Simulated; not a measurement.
Spin polarisation of the 5f9 shell in the berkelium ion Bk2+. Start: [Rn] 5f(up 4.5, down 4.5); electrons of 5f are moved from spin down to spin up, other shells keep equal spins. All-electron calculation, scalar-relativistic Kohn-Sham, LDA (Slater exchange, Perdew-Wang correlation), spin-polarised, spherical densities, finite nucleus; Fermi nuclear charge, rms radius of each element as measured or else 0.836 A^(1/3) + 0.57 fm. Program: a radial shooting solver on a logarithmic mesh with Libxc functionals.

| moment (Bohr magnetons) | E - E(0) (eV) | e(5f up) (eV) | e(5f down) (eV) | 6p down minus up (eV) | 6s down minus up (eV) |
|---|---|---|---|---|---|
| 0 | 0.000 | -17.871 | -17.871 | 0.000 | 0.000 |
| 1 | -0.128 | -18.118 | -17.605 | 0.359 | 0.491 |
| 2 | -0.513 | -18.347 | -17.321 | 0.719 | 0.983 |
| 3 | -1.155 | -18.557 | -17.017 | 1.079 | 1.476 |
| 4 | -2.053 | -18.747 | -16.694 | 1.442 | 1.971 |
| 5 | -3.209 | -18.919 | -16.350 | 1.807 | 2.468 |

At moment 5 the spin-polarisation energy is -3.209 eV and the 5f exchange splitting 2.569 eV, that is 0.514 eV per Bohr magneton; E = -I m^2/4 would give I = 0.513 eV.

Time and hardware: 6 timed runs behind this took 0.46 to 0.47 s of wall time each (median 0.46 s), on one thread (processor not recorded).
